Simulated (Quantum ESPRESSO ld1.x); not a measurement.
The run below uses ld1.x (Quantum ESPRESSO 7.5).

```
 &input
    atom='Fm',
    iswitch=1,
    rel=2,
    dft='PBESOL',
    config='[Kr] 4d10 4f14 5s2 5p1',
    rel_dist='average',
    verbosity='high',
    lsmall=.true.,
    prefix='ld1',
    max_out_wfc=37,
    file_charge='ld1.rho',
 /
```

It prints (banner and zero overlaps left out):

```
     Program LD1 v.7.5 starts

     --------------------------- All-electron run ----------------------------

     dirac relativistic calculation

     atomic number is100.00
     dft =PBESOL   lsd =0 sic =0 latt =0  beta=0.20 tr2=1.0E-14
     Exchange-correlation= PBESOL
                           (   1   4  10   8   0   0   0)
     mesh =2153 r(mesh) = 100.56757 a.u. xmin = -8.00 dx = 0.00800
     1 Ry =  13.60569312 eV, c = 137.03599908

     n l j   nl                  e(Ry)          e(Ha)          e(eV)
     Spin orbit split results
     1 0 0.5 1S 1( 2.00)  -10567.929263986   -5283.964631993-143784.0025113
     2 0 0.5 2S 1( 2.00)   -2112.543837929   -1056.271918964 -28742.6231677
     2 1 0.5 2P 1( 2.00)   -2044.556234007   -1022.278117003 -27817.6046926
     2 1 1.5 2P 1( 4.00)   -1613.982884853    -806.991442427 -21959.3558371
     3 0 0.5 3S 1( 2.00)    -612.420185608    -306.210092804  -8332.4011077
     3 1 0.5 3P 1( 2.00)    -581.822386130    -290.911193065  -7916.0968378
     3 1 1.5 3P 1( 4.00)    -480.028102054    -240.014051027  -6531.1150470
     4 0 0.5 4S 1( 2.00)    -225.335344901    -112.667672450  -3065.8435525
     4 1 0.5 4P 1( 2.00)    -211.238603996    -105.619301998  -2874.0476217
     4 1 1.5 4P 1( 4.00)    -182.881081044     -91.440540522  -2488.2238667
     3 2 1.5 3D 1( 4.00)    -433.838984323    -216.919492161  -5902.6800855
     3 2 2.5 3D 1( 6.00)    -414.260991043    -207.130495522  -5636.3079170
     4 2 1.5 4D 1( 4.00)    -161.170293649     -80.585146824  -2192.8335559
     4 2 2.5 4D 1( 6.00)    -156.047912987     -78.023956494  -2123.1400166
     4 3 2.5 4F 1( 6.00)    -127.605505243     -63.802752621  -1736.1613451
     4 3 3.5 4F 1( 8.00)    -126.135468901     -63.067734451  -1716.1604818
     5 0 0.5 5S 1( 2.00)    -110.380631638     -55.190315819  -1501.8050008
     5 1 0.5 5P 1( 0.33)    -104.125499193     -52.062749597  -1416.6995883
     5 1 1.5 5P 1( 0.67)     -94.568929754     -47.284464877  -1286.6758372
     Averaged results
     1 0     1S 1( 2.00)  -10567.929263986   -5283.964631993-143784.0025113
     2 0     2S 1( 2.00)   -2112.543837929   -1056.271918964 -28742.6231677
     2 1     2P 1( 6.00)   -1757.507334571    -878.753667286 -23912.1054556
     3 0     3S 1( 2.00)    -612.420185608    -306.210092804  -8332.4011077
     3 1     3P 1( 6.00)    -513.959530080    -256.979765040  -6992.7756439
     4 0     4S 1( 2.00)    -225.335344901    -112.667672450  -3065.8435525
     4 1     4P 1( 6.00)    -192.333588695     -96.166794347  -2616.8317850
     3 2     3D 1(10.00)    -422.092188355    -211.046094177  -5742.8567844
     4 2     4D 1(10.00)    -158.096865252     -79.048432626  -2151.0174323
     4 3     4F 1(14.00)    -126.765484476     -63.382742238  -1724.7322804
     5 0     5S 1( 2.00)    -110.380631638     -55.190315819  -1501.8050008
     5 1     5P 1( 1.00)     -97.754452900     -48.877226450  -1330.0170876

     final scf error:  1.1E-15 reached in  26 iterations

     Etot =  -68484.509602 Ry,  -34242.254801 Ha, -931779.221329 eV

     Ekin =   89155.885122 Ry,   44577.942561 Ha, 1213027.613072 eV
     Encl = -175722.851797 Ry,  -87861.425898 Ha,-2390831.196241 eV
     Eh   =   19088.758874 Ry,    9544.379437 Ha,  259715.795339 eV
     Exc  =   -1006.301802 Ry,    -503.150901 Ha,  -13691.433500 eV
```

Run on one thread of a shared host, so times are rough (Intel(R) Xeon(R) Processor @ 2.60GHz): 0.67 s of CPU time, 0.72 s wall, 26 iterations on 2153 mesh points.
